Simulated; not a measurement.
A set of 12 reactions (redistribution), with CCSD(T)/CBS values in kJ/mol:

```csv
reaction,ΔE
`CB(Cl)N([SiH3])[SiH3]` + `[SiH3][N]([SiH3])[Mg][Cl]` → `CB(Cl)Cl` + `[SiH3][N]([SiH3])[Mg][N]([SiH3])[SiH3]`,119.0
`N#C[Si](F)(F)F` + `[CH3][Al]([CH3])[OH]` → `O[Si](F)(F)F` + `[CH3][Al]([CH3])[C]#N`,-32.7
`C[S][Sn][OH]` + `[SiH3][O][GeH2][SH]` → `C[S][Sn][SH]` + `[OH][GeH2][O][SiH3]`,-30.5
`C[CH2][Mg][O]C` + `SC[SiH2]S` → `C[O][Mg][SH]` + `CCC[SiH2]S`,-170.3
`CBP` + `[F][AlH][SeH]` → `C[BH][AlH][F]` + `P[SeH]`,172.8
`P[SiH]1CC1` + `C[Si](C)(O)Cl` → `Cl[SiH]1CC1` + `C[Si](C)(O)P`,36.7
`F[Si](F)(F)[SiH3]` + `CS[SiH](N)F` → `C[SiH2][Si](F)(F)F` + `N[SiH](F)S`,-55.2
`[BH2][SnH2][CH3]` + `O[C]1([AlH2])CC1` → `[CH3][SnH2][AlH2]` + `BC1(O)CC1`,-92.7
`[SiH3][SiH]1[SiH2]S1` + `COB(F)S` → `FB(S)O[SiH3]` + `C[SiH]1[SiH2]S1`,-175.4
`[CH3][Ge]([CH3])([F])[Cl]` + `C[Se][InH2]` → `C[Se][Ge]([CH3])([F])[Cl]` + `[CH3][InH2]`,80.7
`FBC[SiH3]` + `N[SiH](F)C[SiH3]` → `F[SiH]([SiH3])C[SiH3]` + `NCBF`,180.8
`[OH][Ti]([OH])([OH])[Cl]` + `[Cl][Sn]([Cl])([Cl])[I]` → `[OH][Ti]([OH])([OH])[I]` + `[Cl][Sn]([Cl])([Cl])[Cl]`,33.6
```

Gas-phase electronic energies from the program, PBE0-D4/def2-TZVP geometries. CCSD(T)/CBS adds triple-zeta CCSD(T) − MP2 to the extrapolated MP2 energy (def2 sets, frozen cores). This one scheme is used for every species. Functionals use def2-TZVPP. Elements past krypton have def2 core potentials. For Ge, I, In, Mg, Se, Sn, Ti outer-core shells are correlated without core-valence functions, which leaves a few kJ/mol of doubt a bond. Scalar relativity is left out up to krypton. One conformer a species, not always the lowest.

Question: Give the mean, mean absolute and largest difference (level minus CCSD(T)/CBS, kJ/mol) for: r2SCAN-D4, PBE0-D4, B2PLYP, r2SCAN, PBE0, MP2/def2-TZVPP, SCS-MP2/def2-TZVPP, CCSD/def2-TZVPP, CCSD(T)/def2-TZVPP, MP2/def2-QZVPP, SCS-MP2/def2-QZVPP, HF/CBS(def2), MP2/CBS(def2), CCSD/CBS(def2). (Estimate.)

Answer: The calculation gave: 
```tsv
level	mean	mean absolute	largest
r2SCAN-D4	-0.5	3.9	-12.9
PBE0-D4	-1.0	5.4	17.4
B2PLYP	0.3	1.8	7.4
r2SCAN	-0.4	3.7	-13.0
PBE0	-0.9	5.2	17.7
MP2/def2-TZVPP	-0.5	5.6	12.5
SCS-MP2/def2-TZVPP	-0.3	3.9	7.4
CCSD/def2-TZVPP	-0.3	2.9	7.7
CCSD(T)/def2-TZVPP	-0.4	2.4	-7.3
MP2/def2-QZVPP	-0.3	4.8	13.2
SCS-MP2/def2-QZVPP	-0.1	3.4	-9.9
HF/CBS(def2)	-0.5	11.5	27.8
MP2/CBS(def2)	0.0	4.1	-13.3
CCSD/CBS(def2)	0.2	2.3	6.4
```

The largest T1 diagnostic in the set is 0.024, for `[OH][Ti]([OH])([OH])[Cl]` (customary mark 0.02).

CCSD(T)/CBS is a level of theory with its own doubt, and the functionals carry their triple-zeta basis error, so these figures describe this set and don't rank the functionals.

Wall-clock times of runs on species here (5 to 19 atoms): PBE0-D4/def2-TZVPP single point (48 runs), 1.4 to 25 s each on 2 to 4 threads, plus one NVIDIA H100 GPU for 6 of the runs; MP2/def2-QZVPP single point (44 runs), 3.5 to 56 s each on 2 to 4 threads, plus one NVIDIA H100 GPU for 6 of the runs; PBE0-D4/def2-TZVP relaxation (48 runs), 10 s to 6.5 min each on 2 to 4 threads, plus one NVIDIA H100 GPU for 9 of the runs; PBE0-D4/def2-TZVP vibrational analysis (34 runs), 30 s to 7.5 min each on 2 to 4 threads, plus one NVIDIA H100 GPU for 2 of the runs. They ran on various AMD EPYC, Arm Neoverse and Intel Xeon processors (where recorded). Some hosts and some GPUs were shared, and the program was a development build.
